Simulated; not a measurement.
## One reagent, a row of partners

Four-centre ligand exchange: SiH₄O₂ ([OH][SiH2][OH]) meets different reagents, and the same bond of it breaks. Each row is one chosen step, not always the lowest open to these reactants.

Gas-phase electronic energies, without zero-point energy, by CCSD(T) at an estimated basis limit (MP2 extrapolated from triple and quadruple zeta, plus CCSD(T) − MP2 in triple zeta); the program, def2-TZVPP and QZVPP, frozen cores, on PBE0-D4/def2-TZVP structures. Extrapolation: Hartree–Fock as exp(−7.88 √X), correlation as X^−2.97. All energies, in kcal/mol, count from the separated reactants, without counterpoise correction; the start and end structures are the complexes reached by relaxing down from the saddle, and deeper ones may exist. Brackets give SMILES, or, where every atom is bracketed, only which atoms are joined. Steps whose reference was doubtful or whose search ended elsewhere are left out.

| reactants | products | broken | formed | start structure | saddle | end structure | saddle by PBE-D4/TZ |
| --- | --- | --- | --- | --- | --- | --- | --- |
| SiH₄O₂ ([OH][SiH2][OH]) + HF | SiH₃OF ([OH][SiH2][F]) + H₂O | F–H, O–Si | F–Si, H–O | -8.42 | 15.67 | -13.71 | 8.49 |
| SiH₄O₂ ([OH][SiH2][OH]) + NH₃ | SiNH₅O ([NH2][SiH2][OH]) + H₂O | H–N, O–Si | H–O, N–Si | -4.72 | 28.47 | 1.49 | 20.08 |
| SiH₄O₂ ([OH][SiH2][OH]) + H₂ | SiH₄O ([OH][SiH3]) + H₂O | H–H, O–Si | H–O, H–Si | -0.55 | 56.57 | 18.60 | 46.56 |
| SiH₄O₂ ([OH][SiH2][OH]) + SiH₄ | Si₂H₆O ([OH][SiH2][SiH3]) + H₂O | H–Si, O–Si | H–O, Si–Si | -1.80 | ? | 20.73 | 50.30 |
| SiH₄O₂ ([OH][SiH2][OH]) + CH₄ | CH₆OSi ([CH3][SiH2][OH]) + H₂O | C–H, O–Si | C–Si, H–O | -0.98 | 70.29 | 20.83 | 59.83 |

(1) Fit a straight line of the saddle against the PBE-D4 saddle to the 4 complete rows, and use it to predict the missing value.

(2) How do the PBE-D4 saddles lie against the coupled-cluster estimate?

T1 diagnostic: at most 0.014.

For scale, one of the runs: CCSD(T)/def2-TZVPP, 258 basis functions, launched by `dft run in.yaml --threads 4 --pin off --events-out ev --progress --plain --max-ram 9574MiB`. The run took 2.2 min on 4 CPU threads of an Arm Neoverse V2 (shared host), with 5.7 GiB of host memory at its peak.

## Answers

(1) Means: x̄ = 33.74, ȳ = 42.75. Σ(x − x̄)(y − ȳ) = 1775 and Σ(x − x̄)² = 1669, so the slope is 1.063 (correlation 1.00). For x = 50.30: y = 42.75 + 1.063 × (50.30 − (33.74)) = 60.35 kcal/mol. The calculation gives 65.55 kcal/mol, so the line misses by 5.20 kcal/mol.

Above its own start structure that saddle lies 67.35 kcal/mol.

(2) All lower, by 7.18 to 15.25 kcal/mol.
